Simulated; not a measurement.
Calculated with an electronic-structure code (gas phase, PBE0-D4/def2-TZVP geometries, no zero-point term in ΔE). CCSD(T)/CBS adds triple-zeta CCSD(T) − MP2 to the extrapolated MP2 energy (def2 sets, frozen cores). Functionals use def2-TZVPP. B3LYP here is the variant with VWN-RPA as its local correlation; programs differ in this. One conformer a species, not always the lowest.

Consider the formal exchange of groups at a B–O bond: `OB(O)O[SiH3]` + diethyl ether → `CCOB(O)O` + `CCO[SiH3]`.

```csv
level,ΔE (kcal/mol)
PBE-D4,2.5
r2SCAN-D4,2.8
PBE0-D4,2.8
B3LYP-D4,2.6
B2PLYP,2.5
PBE,2.3
MP2/def2-QZVPP,3.0
MP2/CBS(def2),3.0
```

What does CCSD(T)/CBS give? (Best estimate.)

The calculation gave: +2.9 kcal/mol. The listed levels differ from it by -0.4, -0.1, -0.1, -0.3, -0.4, -0.6, 0.1, 0.1 kcal/mol.

Largest T1 diagnostic among the species: 0.012.

CCSD(T)/CBS has its own doubt, a few kJ/mol and more with outer-core shells, so smaller differences from it don't rank the levels.

Wall-clock times of runs on species here: CCSD(T)/def2-TZVPP single point (4 runs), 6 s to 2.9 min each. They ran on 2 to 4 threads of various AMD EPYC, Arm Neoverse and Intel Xeon processors, plus one NVIDIA H100 GPU for one of the runs. Shared hosts and GPUs; development build.
